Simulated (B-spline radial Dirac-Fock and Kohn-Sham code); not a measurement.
## Ionisation of each subshell: Am²⁷⁺

System: Am²⁷⁺, [Xe] 4f14; nuclear rms radius 5.9048 fm (A = 243).

Method: multi-electron Dirac-Fock with separately optimised hole states, Breit and Lamb-shift corrections added in first order. Computed with a B-spline atomic structure program. The model has no electron correlation. Energies are counted from the vacuum level.

All terms are in eV, carry their sign (relaxation lowers the binding energy) and add up to the binding energy; ⟨r⟩ is the mean radius of the orbital in the initial state.

| subshell | −ε (Koopmans) | relaxation | Breit | QED | binding energy | ⟨r⟩ (bohr) |
| --- | --- | --- | --- | --- | --- | --- |
| K | 126635.6 | -93.31 | -537.72 | -287.47 | 125717.1 | 0.013 |
| L1 | 24725.7 | -50.51 | -68.06 | -48.58 | 24558.6 | 0.054 |
| L2 | 23870.4 | -56.49 | -112.34 | -4.56 | 23697.0 | 0.043 |
| L3 | 19370.1 | -49.86 | -58.53 | -6.51 | 19255.2 | 0.054 |
| M1 | 6920.7 | -23.82 | -13.89 | -11.43 | 6871.6 | 0.140 |
| M2 | 6532.1 | -25.41 | -23.19 | -1.42 | 6482.1 | 0.131 |
| M3 | 5473.9 | -21.95 | -11.37 | -1.77 | 5438.8 | 0.150 |
| M4 | 4866.8 | -25.56 | -10.24 | 0.78 | ? | 0.129 |
| M5 | 4657.4 | -24.42 | -6.86 | 0.26 | 4626.3 | 0.135 |
| N1 | 2349.1 | -6.52 | -3.50 | -3.10 | 2336.0 | 0.302 |
| N2 | 2170.3 | -6.72 | -5.82 | -0.31 | 2157.4 | 0.300 |
| N3 | 1883.3 | -5.24 | -2.58 | -0.43 | 1875.1 | 0.335 |
| N4 | 1598.3 | -5.65 | -2.02 | 0.24 | 1590.8 | 0.330 |
| N5 | 1545.3 | -5.22 | -1.18 | 0.11 | 1539.0 | 0.340 |
| N6 | 1173.5 | -6.10 | -0.37 | 0.22 | 1167.2 | 0.323 |
| N7 | 1159.3 | -5.86 | 0.01 | 0.17 | 1153.6 | 0.328 |
| O1 | 1022.3 | -0.76 | -1.07 | -0.91 | 1019.6 | 0.596 |
| O2 | 940.5 | -0.80 | -1.66 | -0.08 | 938.0 | 0.609 |
| O3 | 856.5 | -0.59 | -0.74 | -0.12 | 855.0 | 0.665 |

Problem. Which binding energy belongs in the row of M4?

Solution. 4831.7 eV, the sum of the terms in that row (to rounding).

For the deepest level, K (1s), the Breit terms make up -0.428 % of the binding energy, QED -0.229 % and orbital relaxation -0.074 %.

Spin-orbit splittings: 2p 4441.8 eV, 3p 1043.3 eV, 3d 205.4 eV, 4p 282.3 eV, 4d 51.88 eV, 4f 13.64 eV, 5p 82.97 eV.

Going to the tabulated ground configuration of the next ion removes an electron from O3 (5p3/2), computed at 855.0 eV. NIST lists 870 ± 40 eV as the ionisation energy of this species (theoretical), +14.99 eV from the computed value, within the stated uncertainty.
